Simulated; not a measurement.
All-electron atom: the niobium ion Nb2+ in [Kr] 4d2.5 4f0.5 (fractional occupations, a model configuration).

All-electron calculation, Dirac Kohn-Sham, exchange-only B88, spin-unpolarised, spherical densities, point nucleus; open shells are shared between the two j in proportion to 2j + 1. Program: a radial shooting solver on a logarithmic mesh with Libxc functionals.

Energy parts (eV):
part                   energy
total             -103883.421
kinetic            107588.598
electron-nucleus  -250139.119
Hartree             41845.740
exchange            -3178.640

Orbitals (lengths in bohr, moments of r in powers of bohr; r(max) is where P^2 peaks):
| orbital | occ. | eigenvalue (eV) | <r^2> | r(max) | small-component weight |
|---|---|---|---|---|---|
| 1s1/2 | 2 | -18824.24 | 0.001757 | 0.02349 | 2.23e-02 |
| 2s1/2 | 2 | -2650.295 | 0.02938 | 0.1333 | 4.56e-03 |
| 2p1/2 | 2 | -2434.195 | 0.02223 | 0.1038 | 4.56e-03 |
| 2p3/2 | 4 | -2338.355 | 0.02361 | 0.1076 | 4.42e-03 |
| 3s1/2 | 2 | -459.0232 | 0.2252 | 0.3957 | 1.20e-03 |
| 3p1/2 | 2 | -377.6807 | 0.2244 | 0.3832 | 1.15e-03 |
| 3p3/2 | 4 | -362.1544 | 0.2350 | 0.3924 | 1.11e-03 |
| 3d3/2 | 4 | -218.4474 | 0.2241 | 0.3327 | 9.93e-04 |
| 3d5/2 | 6 | -215.5564 | 0.2277 | 0.3354 | 9.82e-04 |
| 4s1/2 | 2 | -78.4818 | 1.501 | 1.029 | 2.65e-04 |
| 4p1/2 | 2 | -55.8249 | 1.828 | 1.102 | 2.21e-04 |
| 4p3/2 | 4 | -53.6557 | 1.914 | 1.126 | 2.13e-04 |
| 4d3/2 | 1 | -21.2821 | 3.841 | 1.420 | 1.15e-04 |
| 4d5/2 | 1.5 | -21.0704 | 3.902 | 1.432 | 1.13e-04 |
| 4f5/2 | 0.214286 | -5.2561 | 42.85 | 5.480 | 8.05e-06 |
| 4f7/2 | 0.285714 | -5.2558 | 42.86 | 5.481 | 8.05e-06 |

The highest occupied level is 4f7/2 at -5.256 eV. The density falls to 0.001 e/bohr^3 at r = 3.69 bohr.

The run behind this needed 0.16 s (wall time) on one thread (processor not recorded).
